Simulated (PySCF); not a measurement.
Computed structure and properties of [Ce(CO3)]+

System: [Ce(CO3)]+ (singlet in the valence; each metal's 4f electrons, 1 of them, lie in its core potential, out of spins and levels); start: template (C2v). Method: PySCF 2.14.0, RKS PBE0, Ce lcecp-1-SVP with ECP47, O def2-SVP, C def2-SVP; non-relativistic Hamiltonian with scalar-relativistic core potentials where named; density fitting; no spin-orbit coupling.

Input of the relaxation:

```python
mol = gto.M(atom='''
Ce     0.00000     0.00000    -0.88480
O      1.10000    -0.00000     1.41300
O     -1.10000     0.00000     1.41300
C      0.00000     0.00000     2.09300
O      0.00000     0.00000     3.34300''',
    basis={'Ce': 'lcecp-1-SVP', 'O': 'def2-SVP', 'C': 'def2-SVP'},
    ecp={'Ce': 'lcecp-1-SVP'},
    charge=1, spin=0)
mf = dft.RKS(mol, xc='PBE0')
mf.grids.atom_grid = (50, 194)  # f atoms: unpruned, at least (60, 302)
mf = mf.density_fit()  # fitting sets: Ce AutoAux, O def2-universal-JKFIT, C def2-universal-JKFIT
mf.conv_tol = 1e-08; mf.max_cycle = 55
mf.kernel(dm0)  # dm0: converged density of the start geometry
# quasi-Newton relaxation in Cartesian coordinates to a largest gradient under 0.00045 Eh/bohr, steps kept in the point group
```

Run from Python with OMP_NUM_THREADS=2; the lines above give its settings. Where DIIS fails, smearing, a level shift and second-order steps follow.
It took 23 s on 2 threads of Arm Neoverse V1, with other jobs on the host, from the converged density of the start.

Course of the relaxation:

```csv
step,energy above end (eV),largest force component within the symmetry (eV/Å)
0,2.3780,5.922
1,1.1648,5.707
2,0.2100,4.608
3,0.0527,1.548
4,0.0054,0.609
5,0.0004,0.153
6,0.0000,0.061
7,0.0000,0.003
```

Relaxed geometry (C2v):

```xyz
5

Ce    0.0000    0.0000   -0.5322
O     1.0981    0.0000    1.2690
O    -1.0981    0.0000    1.2690
C     0.0000    0.0000    2.0985
O     0.0000    0.0000    3.2729
```

| contact | Å |
| --- | --- |
| Ce1–O2 (CO3) | 2.110 |

On the finer grid (75, 302):

```
HOMO                                                          : -12.30 eV
LUMO                                                          : -7.69 eV
Dipole about the centre of mass                               : 11.42 D
Set of Mulliken populations of Ce1 outside the core potential : s 2.10, p 6.08, d 1.17, f 0.08
D3(BJ) dispersion energy (not in the energies)                : -0.087 eV
```

```json
{"atom": "Ce1", "Mulliken (e)": "1.56", "Löwdin (e)": "1.44", "spin (e)": "0.00"}
{"atom": "O2", "Mulliken (e)": "-0.47", "Löwdin (e)": "-0.25", "spin (e)": "0.00"}
{"atom": "O3", "Mulliken (e)": "-0.47", "Löwdin (e)": "-0.25", "spin (e)": "0.00"}
{"atom": "C4", "Mulliken (e)": "0.50", "Löwdin (e)": "0.12", "spin (e)": "0.00"}
{"atom": "O5", "Mulliken (e)": "-0.12", "Löwdin (e)": "-0.05", "spin (e)": "0.00"}
```

The 4f levels lie in the core potential and are missing. Their spin isn't counted.

On the grid (50, 194), as all that follows. Harmonic modes: a minimum; lowest 125 cm⁻¹ (negative: unstable), highest 2009 cm⁻¹, zero-point energy 0.439 eV.

Rigid scan of CO3 along the line from its metal:

```csv
distance to the donors' midpoint (Å),energy (eV)
1.50,1.955
1.60,0.780
1.70,0.175
1.80,0.000
1.90,0.142
2.00,0.512
2.10,1.038
2.25,1.998
```

One start shape was tried, so this needn't be the lowest isomer.

An lcecp potential fixes the number of 4f electrons, so in runs with it no electron can move into or out of that shell.
